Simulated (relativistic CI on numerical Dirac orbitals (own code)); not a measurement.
Sensitivity of the levels of Cm⁴⁴⁺ to α and to the nuclear radius

Computed by Dirac-Coulomb-Breit CI, separate exchange-only KLI orbitals for each configuration, derivatives by finite differences, unscaled Slater integrals, QED left out (own radial code, finite nucleus).

CI space (outside the closed core [Kr] 4d10): 4f⁶, 4f⁵5s, 4f⁴5s². Levels of other configurations are missing.

With x = (α/α₀)² − 1 an excitation energy changes as ω = ω₀ + qx; K = 2q/ω₀ is the relative enhancement. Terms are leading LS components, so labels can repeat. The field-shift factor is F = δν/δ⟨r²⟩ for the transition from the lowest level.

Lowest level 4f⁶ ³P0.

```
   Level  ω₀ (cm⁻¹)  q (cm⁻¹)     K  F (GHz/fm²)
 4f⁶ ⁵D1     102900    132900  2.58         16.9
 4f⁶ ⁷F2     157954    166400  2.11           22
 4f⁶ ³H6     169956    125700  1.48         18.2
 4f⁶ ⁷F3     184912    165500  1.79         22.6
 4f⁶ ⁷F4     202875    166900  1.65         23.3
 4f⁶ ⁵G5     207902    160800  1.55         22.9
 4f⁶ ⁷F0     231495    260400  2.25         33.8
 4f⁶ ³F2     253779    224200  1.77         30.7
 4f⁶ ⁵G6     265583    260600  1.96           35
 4f⁶ ⁷F3     273545    249500  1.82         33.9
 4f⁶ ⁷F1     283133    278900  1.97         37.3
 4f⁶ ⁷F4     290573    257700  1.77         35.3
 4f⁶ ⁵L7     293026    251700  1.72         34.9
 4f⁶ ⁷F5     296589    261800  1.77         35.9
4f⁶ ³M10     311315    245300  1.58           35
 4f⁶ ⁵D2     312486    271000  1.73         37.3
 4f⁶ ³H5     313571    247800  1.58           35
 4f⁶ ³K8     318506    254700   1.6         36.1
 4f⁶ ³F3     325358    265500  1.63         37.1
 4f⁶ ⁵H4     327156    265000  1.62         37.2
 4f⁶ ⁵G2     332628    262900  1.58           37
 4f⁶ ⁵H6     335987    275700  1.64         38.6
 4f⁶ ³M9     336030    259600  1.54         37.1
```

At this charge energies of transitions that change n are usually good to better than 1 %, and those within a shell (Δn = 0) to a few per cent.
